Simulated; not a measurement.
Valence configurations of Mc I (all share [Rn]). Calculated with a radial shooting solver on a logarithmic mesh with Libxc functionals: scalar-relativistic Kohn-Sham, PBE, spin-polarised, spherical densities, point nucleus; open shells are filled with parallel spins first (spin-orbit coupling, left out, can overturn this in heavy ions). Energies are relative to 5f14 6d10 7s2 7p3; eigenvalues in eV for spin up.

| valence | E (eV) | moment (Bohr magnetons) | e(5f) | e(6d) | e(7p) | e(7s) |
|---|---|---|---|---|---|---|
| 5f14 6d10 7s2 7p3 | 0.000 | 3 | -111.46 | -21.568 | -4.770 | -19.172 |
| 5f13 6d10 7s2 7p4 | 113.44 | 3 | -123.98 | -26.425 | -5.624 | -21.709 |
| 5f14 6d9 7s2 7p4 | 19.045 | 3 | -116.29 | -25.293 | -5.623 | -21.490 |
| 5f13.5 6d10 7s2 7p3.5 | 55.442 | 3 | -117.72 | -24.001 | -5.214 | -20.461 |
| 5f14 6d10 7s1 7p4 | 15.175 | 3 | -113.92 | -23.828 | -5.565 | -20.918 |
| 5f14 6d8 7s2 7p5 | 39.944 | 3 | -121.03 | -28.875 | -6.373 | -23.640 |
| 5f13.5 6d9 7s2 7p4.5 | 76.202 | 3 | -122.53 | -27.682 | -6.008 | -22.699 |
| 5f14 6d9.5 7s2 7p3.5 | 9.283 | 3 | -113.89 | -23.451 | -5.213 | -20.355 |

A standard periodic table (an extrapolation for this element) lists [Rn] 5f14 6d10 7s2 7p3 as the ground configuration; this level of theory agrees among the configurations tried. The energies are those of spherical high-spin densities, not of single terms.

Timing: 8 timed runs behind this took 0.38 to 0.45 s of wall time each (median 0.39 s), on one thread (processor not recorded).
